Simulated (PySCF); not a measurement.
Computed magnetic data of one metal complex (SC-NEVPT2 in the d shell, PySCF, with spin-orbit coupling):

```csv
T / K,χT / cm³ K mol⁻¹,μeff / μB
2,1.849,3.85
5,1.849,3.85
10,1.849,3.85
20,1.849,3.85
30,1.850,3.85
50,1.851,3.85
75,1.852,3.85
100,1.853,3.85
150,1.855,3.85
200,1.857,3.85
250,1.859,3.85
300,1.861,3.86
```

Powder magnetisation at 2 K: 0.80 μB at 0.5 T, 1.48 μB at 1 T, 2.31 μB at 2 T, 2.67 μB at 3 T, 2.90 μB at 5 T, 2.96 μB at 7 T.

Problem. Which of these complexes, all computed at model or optimised geometries, gave the data?
A. [V(CN)5]3- (d3, square pyramidal)
B. [CoCl6]4- (d7, octahedral)
C. [VI3]- (d3, trigonal planar)
D. [Cr(CNH)6]3+ (d3, octahedral)

Solution. D. [Cr(CNH)6]3+ (d3, octahedral) has NEVPT2: 2S+1 = 4, 3.86 μB at 300 K, 3.85 μB at 10 K, 2.96 μB at 7 T. The others: [V(CN)5]3- (d3, square pyramidal) has NEVPT2: 2S+1 = 4, 3.86 μB at 300 K, 3.82 μB at 10 K, 2.94 μB at 7 T; [CoCl6]4- (d7, octahedral) has NEVPT2: 2S+1 = 4, 5.50 μB at 300 K, 4.08 μB at 10 K, 2.42 μB at 7 T; [VI3]- (d3, trigonal planar) has NEVPT2: 2S+1 = 4, 4.03 μB at 300 K, 1.01 μB at 10 K, 0.23 μB at 7 T.

On [Cr(CNH)6]3+: An active orbital has only 0.72 squared overlap with the free ion's shell, so the metal shell alone is a small active space here.

Timing: 4 timed runs behind this (inputs of 4 to 19 atoms) needed 16 to 50 s of wall time each, on one thread of Arm Neoverse V1 or Intel Xeon 6975P-C. The hosts were shared, so the times are rough.
